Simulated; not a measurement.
# Molecular dynamics of CH$_{5}$AlN$_{2}$

The input (input.yaml):

```yaml
crystal:
  periodic: [false, false, false]
  atoms:
    - { symbol: "N", position_ang: [-0.259419, -0.205525, -1.652918] }
    - { symbol: C, position_ang: [0.13675, 0.113302, -0.452444] }
    - { symbol: "N", position_ang: [1.271759, 0.881083, -0.309681] }
    - { symbol: Al, position_ang: [-0.908479, -0.47925, 1.142944] }
    - { symbol: H, position_ang: [-1.155411, -0.716144, -1.615633] }
    - { symbol: H, position_ang: [1.762132, 0.901188, 0.582279] }
    - { symbol: H, position_ang: [1.83932, 1.034297, -1.150934] }
    - { symbol: H, position_ang: [-2.32247, -1.14906, 0.803541] }
    - { symbol: H, position_ang: [-0.364183, -0.379901, 2.652835] }
basis:
  gaussian: { orbitals: def2-SVP }
hamiltonian:
  xc: pbe
md:
  timestep: 0.5
  n_steps: 150
  ensemble: nve
  temperature: 300.0
  initial_velocities: maxwell_boltzmann
  seed: 640652
scf:
  lower_state_search: "off"
```

Launched with:

```bash
$ dft run input.yaml --threads 1 --pin off --max-ram 2048MiB --backend cpu --events-out ev --progress --plain --runs-dir out
```

It starts from a relaxed structure.

Output, in part (one step line in 3, the closing report, with atoms numbered from 0):

```
md step     0: t =     0.00 fs  T =   300.0 K  F+E_penalty+E_count = -10680.56856170 eV  E_kin = 0.271446 eV  conserved = -10680.29711570 eV  (17 SCF iters)
md step     3: t =     1.50 fs  T =   229.7 K  F+E_penalty+E_count = -10680.50375326 eV  E_kin = 0.207815 eV  conserved = -10680.29593779 eV  (22 SCF iters)
md step     6: t =     3.00 fs  T =   162.2 K  F+E_penalty+E_count = -10680.44232334 eV  E_kin = 0.146762 eV  conserved = -10680.29556088 eV  (22 SCF iters)
md step     9: t =     4.50 fs  T =   154.2 K  F+E_penalty+E_count = -10680.43585598 eV  E_kin = 0.139492 eV  conserved = -10680.29636395 eV  (22 SCF iters)
md step    12: t =     6.00 fs  T =   114.4 K  F+E_penalty+E_count = -10680.39932056 eV  E_kin = 0.103516 eV  conserved = -10680.29580478 eV  (22 SCF iters)
md step    15: t =     7.50 fs  T =   104.2 K  F+E_penalty+E_count = -10680.38969149 eV  E_kin = 0.094241 eV  conserved = -10680.29545012 eV  (22 SCF iters)
md step    18: t =     9.00 fs  T =   156.5 K  F+E_penalty+E_count = -10680.43814082 eV  E_kin = 0.141587 eV  conserved = -10680.29655351 eV  (22 SCF iters)
md step    21: t =    10.50 fs  T =   145.1 K  F+E_penalty+E_count = -10680.42752117 eV  E_kin = 0.131293 eV  conserved = -10680.29622849 eV  (22 SCF iters)
md step    24: t =    12.00 fs  T =   112.2 K  F+E_penalty+E_count = -10680.39683218 eV  E_kin = 0.101509 eV  conserved = -10680.29532320 eV  (22 SCF iters)
md step    27: t =    13.50 fs  T =   156.1 K  F+E_penalty+E_count = -10680.43754742 eV  E_kin = 0.141248 eV  conserved = -10680.29629927 eV  (22 SCF iters)
md step    30: t =    15.00 fs  T =   172.7 K  F+E_penalty+E_count = -10680.45244928 eV  E_kin = 0.156278 eV  conserved = -10680.29617110 eV  (22 SCF iters)
md step    33: t =    16.50 fs  T =   163.9 K  F+E_penalty+E_count = -10680.44393556 eV  E_kin = 0.148292 eV  conserved = -10680.29564312 eV  (22 SCF iters)
md step    36: t =    18.00 fs  T =   192.0 K  F+E_penalty+E_count = -10680.46993323 eV  E_kin = 0.173732 eV  conserved = -10680.29620124 eV  (22 SCF iters)
md step    39: t =    19.50 fs  T =   187.1 K  F+E_penalty+E_count = -10680.46594435 eV  E_kin = 0.169329 eV  conserved = -10680.29661507 eV  (22 SCF iters)
md step    42: t =    21.00 fs  T =   118.7 K  F+E_penalty+E_count = -10680.40280458 eV  E_kin = 0.107409 eV  conserved = -10680.29539518 eV  (22 SCF iters)
md step    45: t =    22.50 fs  T =   117.8 K  F+E_penalty+E_count = -10680.40246966 eV  E_kin = 0.106550 eV  conserved = -10680.29591974 eV  (22 SCF iters)
md step    48: t =    24.00 fs  T =   140.9 K  F+E_penalty+E_count = -10680.42371242 eV  E_kin = 0.127515 eV  conserved = -10680.29619775 eV  (22 SCF iters)
md step    51: t =    25.50 fs  T =   138.9 K  F+E_penalty+E_count = -10680.42164774 eV  E_kin = 0.125704 eV  conserved = -10680.29594357 eV  (22 SCF iters)
md step    54: t =    27.00 fs  T =   142.8 K  F+E_penalty+E_count = -10680.42502201 eV  E_kin = 0.129176 eV  conserved = -10680.29584637 eV  (22 SCF iters)
md step    57: t =    28.50 fs  T =   156.8 K  F+E_penalty+E_count = -10680.43819121 eV  E_kin = 0.141869 eV  conserved = -10680.29632203 eV  (22 SCF iters)
md step    60: t =    30.00 fs  T =   141.0 K  F+E_penalty+E_count = -10680.42325630 eV  E_kin = 0.127549 eV  conserved = -10680.29570742 eV  (22 SCF iters)
md step    63: t =    31.50 fs  T =   151.5 K  F+E_penalty+E_count = -10680.43312036 eV  E_kin = 0.137095 eV  conserved = -10680.29602568 eV  (22 SCF iters)
md step    66: t =    33.00 fs  T =   163.8 K  F+E_penalty+E_count = -10680.44434741 eV  E_kin = 0.148205 eV  conserved = -10680.29614285 eV  (22 SCF iters)
md step    69: t =    34.50 fs  T =   154.8 K  F+E_penalty+E_count = -10680.43605887 eV  E_kin = 0.140035 eV  conserved = -10680.29602358 eV  (22 SCF iters)
md step    72: t =    36.00 fs  T =   140.0 K  F+E_penalty+E_count = -10680.42277681 eV  E_kin = 0.126718 eV  conserved = -10680.29605855 eV  (22 SCF iters)
md step    75: t =    37.50 fs  T =   117.8 K  F+E_penalty+E_count = -10680.40272405 eV  E_kin = 0.106574 eV  conserved = -10680.29615036 eV  (22 SCF iters)
md step    78: t =    39.00 fs  T =    89.4 K  F+E_penalty+E_count = -10680.37656574 eV  E_kin = 0.080878 eV  conserved = -10680.29568739 eV  (22 SCF iters)
md step    81: t =    40.50 fs  T =   110.0 K  F+E_penalty+E_count = -10680.39538896 eV  E_kin = 0.099506 eV  conserved = -10680.29588277 eV  (22 SCF iters)
md step    84: t =    42.00 fs  T =   160.0 K  F+E_penalty+E_count = -10680.44098979 eV  E_kin = 0.144809 eV  conserved = -10680.29618082 eV  (22 SCF iters)
md step    87: t =    43.50 fs  T =   193.3 K  F+E_penalty+E_count = -10680.47101591 eV  E_kin = 0.174866 eV  conserved = -10680.29614950 eV  (22 SCF iters)
md step    90: t =    45.00 fs  T =   203.0 K  F+E_penalty+E_count = -10680.48001274 eV  E_kin = 0.183707 eV  conserved = -10680.29630550 eV  (22 SCF iters)
md step    93: t =    46.50 fs  T =   173.0 K  F+E_penalty+E_count = -10680.45266187 eV  E_kin = 0.156557 eV  conserved = -10680.29610515 eV  (22 SCF iters)
md step    96: t =    48.00 fs  T =   129.6 K  F+E_penalty+E_count = -10680.41306149 eV  E_kin = 0.117237 eV  conserved = -10680.29582442 eV  (22 SCF iters)
md step    99: t =    49.50 fs  T =   113.5 K  F+E_penalty+E_count = -10680.39860913 eV  E_kin = 0.102706 eV  conserved = -10680.29590354 eV  (22 SCF iters)
md step   102: t =    51.00 fs  T =   114.7 K  F+E_penalty+E_count = -10680.39976130 eV  E_kin = 0.103745 eV  conserved = -10680.29601650 eV  (22 SCF iters)
md step   105: t =    52.50 fs  T =   118.8 K  F+E_penalty+E_count = -10680.40331361 eV  E_kin = 0.107483 eV  conserved = -10680.29583097 eV  (22 SCF iters)
md step   108: t =    54.00 fs  T =   137.9 K  F+E_penalty+E_count = -10680.42101177 eV  E_kin = 0.124799 eV  conserved = -10680.29621264 eV  (22 SCF iters)
md step   111: t =    55.50 fs  T =   128.9 K  F+E_penalty+E_count = -10680.41285726 eV  E_kin = 0.116675 eV  conserved = -10680.29618270 eV  (22 SCF iters)
md step   114: t =    57.00 fs  T =   102.7 K  F+E_penalty+E_count = -10680.38852151 eV  E_kin = 0.092936 eV  conserved = -10680.29558530 eV  (22 SCF iters)
md step   117: t =    58.50 fs  T =   131.9 K  F+E_penalty+E_count = -10680.41525575 eV  E_kin = 0.119333 eV  conserved = -10680.29592254 eV  (22 SCF iters)
md step   120: t =    60.00 fs  T =   175.4 K  F+E_penalty+E_count = -10680.45509376 eV  E_kin = 0.158725 eV  conserved = -10680.29636852 eV  (22 SCF iters)
md step   123: t =    61.50 fs  T =   181.9 K  F+E_penalty+E_count = -10680.46044841 eV  E_kin = 0.164602 eV  conserved = -10680.29584677 eV  (22 SCF iters)
md step   126: t =    63.00 fs  T =   198.8 K  F+E_penalty+E_count = -10680.47604952 eV  E_kin = 0.179871 eV  conserved = -10680.29617852 eV  (22 SCF iters)
md step   129: t =    64.50 fs  T =   189.4 K  F+E_penalty+E_count = -10680.46776790 eV  E_kin = 0.171343 eV  conserved = -10680.29642477 eV  (22 SCF iters)
md step   132: t =    66.00 fs  T =   128.4 K  F+E_penalty+E_count = -10680.41191041 eV  E_kin = 0.116198 eV  conserved = -10680.29571193 eV  (22 SCF iters)
md step   135: t =    67.50 fs  T =   105.7 K  F+E_penalty+E_count = -10680.39135043 eV  E_kin = 0.095648 eV  conserved = -10680.29570195 eV  (22 SCF iters)
md step   138: t =    69.00 fs  T =   119.1 K  F+E_penalty+E_count = -10680.40420384 eV  E_kin = 0.107721 eV  conserved = -10680.29648283 eV  (22 SCF iters)
md step   141: t =    70.50 fs  T =    90.6 K  F+E_penalty+E_count = -10680.37765401 eV  E_kin = 0.082014 eV  conserved = -10680.29564006 eV  (22 SCF iters)
md step   144: t =    72.00 fs  T =   103.5 K  F+E_penalty+E_count = -10680.38947310 eV  E_kin = 0.093625 eV  conserved = -10680.29584858 eV  (22 SCF iters)
md step   147: t =    73.50 fs  T =   140.5 K  F+E_penalty+E_count = -10680.42358088 eV  E_kin = 0.127171 eV  conserved = -10680.29641013 eV  (22 SCF iters)
md step   150: t =    75.00 fs  T =   132.5 K  F+E_penalty+E_count = -10680.41579974 eV  E_kin = 0.119890 eV  conserved = -10680.29590975 eV  (22 SCF iters)
Total energy: -10680.41583960 eV, -392.4980426593 hartree
Atom 0 at    -0.256472    -0.179788    -1.685353 Å, force     0.432992     0.204039    -1.116385 eV/Å
Atom 1 at     0.120928     0.077926    -0.486467 Å, force     0.321746    -0.334291     0.681518 eV/Å
Atom 2 at     1.231337     0.850546    -0.260432 Å, force     0.858894     0.949751    -0.954983 eV/Å
Atom 3 at    -0.888954    -0.469346     1.142974 Å, force     0.857941     0.544574     0.178446 eV/Å
Atom 4 at    -1.037095    -0.822270    -1.701976 Å, force    -0.846938    -0.274996     0.020538 eV/Å
Atom 5 at     1.697991     0.759108     0.628748 Å, force     0.201478     0.103984     0.459796 eV/Å
Atom 6 at     1.843589     1.201953    -1.051447 Å, force    -0.902400    -0.634349     0.768858 eV/Å
Atom 7 at    -2.283715    -1.066556     0.979496 Å, force    -0.960602    -0.507765    -0.159650 eV/Å
Atom 8 at    -0.274747    -0.158744     2.588221 Å, force     0.036889    -0.050946     0.121862 eV/Å
Dipole moment:     0.204680    -0.044815     0.334265 e Å
```

All steps were run. The conserved energy stayed within 0.2 meV per atom of its start (net change 0.13 meV per atom), so the integration is sound. The temperature averaged 0.46 of the 300 K drawn at the start: a run that starts near a minimum puts about half its kinetic energy into the potential. A run of 0.075 ps of so small a system gives no equilibrium averages.

The same pairs are bonded in the first frame and the last. Pairs count as bonded within 1.25 times the sum of covalent radii (0.12 Å more for H–H).

Last frame:

```xyz
9
Properties=species:S:1:pos:R:3
N -0.257 -0.180 -1.685
C 0.121 0.078 -0.486
N 1.231 0.851 -0.260
Al -0.889 -0.469 1.143
H -1.037 -0.822 -1.702
H 1.698 0.759 0.629
H 1.844 1.202 -1.051
H -2.284 -1.067 0.980
H -0.275 -0.159 2.588
```

Run time: 3.9 min on 1 thread of Arm Neoverse V1 (shared host), peak memory 0.11 GiB.
